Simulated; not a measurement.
Reactions of C₃H₅FSe, SMILES `CC=C(F)[SeH]`.

Computed with an electronic-structure code on PBE0-D4/def2-TZVP structures; ΔE is electronic, products minus reactants. CCSD(T)/CBS adds triple-zeta CCSD(T) − MP2 to the extrapolated MP2 energy (def2 sets, frozen cores). This one scheme is used for every species. Double bonds are as drawn, so ΔE can hold a change between cis and trans. DFT in def2-TZVPP. def2 core potentials past Kr. For Ge, I, Se, Zr outer-core shells are correlated without core-valence functions, which leaves a few kJ/mol of doubt a bond. Scalar relativity is left out up to krypton. Each species was taken in one conformer, which may not be the lowest.

```json
{"reaction": "`C/C=C(\\F)[SeH]` + `[F][GeH]([F])[Cl]` → `[F][Ge]([F])([Cl])[SeH]` + `C/C=C\\F`", "CCSD/CBS(def2) (kJ/mol)": "-102", "PBE0-D4 (kJ/mol)": "-101", "CCSD(T)/CBS(def2) (kJ/mol)": "-100"}
{"reaction": "`C/C=C(\\F)[SeH]` + H₂ → `C/C=C\\F` + H₂Se", "CCSD/CBS(def2) (kJ/mol)": "-70", "PBE0-D4 (kJ/mol)": "-62", "CCSD(T)/CBS(def2) (kJ/mol)": "-63"}
{"reaction": "`C/C=C(\\F)[SeH]` + `O[SiH3]` → `O[SiH2][SeH]` + `C/C=C\\F`", "CCSD/CBS(def2) (kJ/mol)": "-118", "PBE0-D4 (kJ/mol)": "-116", "CCSD(T)/CBS(def2) (kJ/mol)": "-116"}
{"reaction": "`C/C=C(\\F)[SeH]` + PH₃ → `P[SeH]` + `C/C=C\\F`", "CCSD/CBS(def2) (kJ/mol)": "-62", "PBE0-D4 (kJ/mol)": "-61", "CCSD(T)/CBS(def2) (kJ/mol)": "-60"}
{"reaction": "`C/C=C(\\F)[SeH]` + `C[O][AlH2]` → `C[O][AlH][SeH]` + `C/C=C\\F`", "CCSD/CBS(def2) (kJ/mol)": "-175", "PBE0-D4 (kJ/mol)": "-169", "CCSD(T)/CBS(def2) (kJ/mol)": "-172"}
{"reaction": "`C/C=C(\\F)[SeH]` + `[CH3][Zr]([OH])([I])[I]` → `C[O][Zr]([CH3])([I])[I]` + `C=C(F)[SeH]`", "CCSD/CBS(def2) (kJ/mol)": "51", "PBE0-D4 (kJ/mol)": "51", "CCSD(T)/CBS(def2) (kJ/mol)": "50"}
{"reaction": "`C/C=C(\\F)[SeH]` + `C1[SiH2]S1` → `[SeH][SiH]1CS1` + `C/C=C\\F`", "CCSD/CBS(def2) (kJ/mol)": "-115", "PBE0-D4 (kJ/mol)": "-113", "CCSD(T)/CBS(def2) (kJ/mol)": "-113"}
{"reaction": "`C/C=C(\\F)[SeH]` + `C1CNC1` → `CN1CCC1` + `C=C(F)[SeH]`", "CCSD/CBS(def2) (kJ/mol)": "23", "PBE0-D4 (kJ/mol)": "23", "CCSD(T)/CBS(def2) (kJ/mol)": "22"}
```

Largest T1 diagnostic: 0.014, for `C[O][Zr]([CH3])([I])[I]`.

Wall-clock times of runs on species here (2 to 14 atoms): PBE0-D4/def2-TZVPP single point (19 runs), 0.05 to 13 s each on 2 to 4 threads, plus one NVIDIA H100 GPU for 2 of the runs; PBE0-D4/def2-TZVP vibrational analysis (13 runs), 0.15 s to 1.8 min each on 2 to 4 threads, plus one NVIDIA H100 GPU for one of the runs. They ran on various AMD EPYC, Arm Neoverse and Intel Xeon processors (where recorded). Some hosts and some GPUs were shared, so the times are rough. The program was a development build.
